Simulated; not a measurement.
Reactions of `CC(C)(C)Br`.

Program: an electronic-structure code. Geometries: PBE0-D4/def2-TZVP. ΔE: electronic, gas phase. CCSD(T)/CBS is the MP2 limit (def2-TZVPP, def2-QZVPP) plus CCSD(T) − MP2 in def2-TZVPP, frozen cores. This one scheme is used for every species. Functionals use def2-TZVPP. Elements past krypton have def2 core potentials. For Br, Sn outer-core shells are correlated without core-valence functions, which leaves a few kJ/mol of doubt a bond. Scalar relativity is left out up to krypton. One conformer a species, not always the lowest.

```
                                                        reaction  CCSD(T)/CBS(def2) (eV)
                          `CC(C)(C)Br` + HBr → `CBr` + `CC(C)Br`                    0.31
              `CC(C)(C)Br` + `O[Si]Cl` → `CC(C)(C)O[Si]Cl` + HBr                    0.31
`CC(C)(C)Br` + `[AlH2][SiH2]Cl` → `C[SiH]([AlH2])Cl` + `CC(C)Br`                       ?
                 `CC(C)(C)Br` + `C1=CC1` → `CC1C=C1` + `CC(C)Br`                    0.06
         `CC(C)(C)Br` + `[OH][AlH2]` → `CC(C)(C)[O][AlH2]` + HBr                    0.37
    `CC(C)(C)Br` + `[OH][SnH2][F]` → `C[O][SnH2][F]` + `CC(C)Br`                       ?
```

Question: Fill in the missing values. (Best estimate.)

Answer: Computed: `CC(C)(C)Br` + `[AlH2][SiH2]Cl` → `C[SiH]([AlH2])Cl` + `CC(C)Br`: -0.32 eV; `CC(C)(C)Br` + `[OH][SnH2][F]` → `C[O][SnH2][F]` + `CC(C)Br`: +0.75 eV.

Largest T1 diagnostic: 0.014, for `[OH][SnH2][F]`.

Wall times of runs on species here (2 to 17 atoms): PBE0-D4/def2-TZVPP single point (14 runs), 0.3 to 11 s each on 2 to 4 threads, plus one NVIDIA H100 GPU for 3 of the runs; PBE0-D4/def2-TZVP vibrational analysis (13 runs), 3.5 s to 3.6 min each on 2 to 4 threads, plus one NVIDIA H100 GPU for 2 of the runs. They ran on various AMD EPYC and Arm Neoverse processors (where recorded). Some hosts and some GPUs were shared with other jobs. The program was a development build.
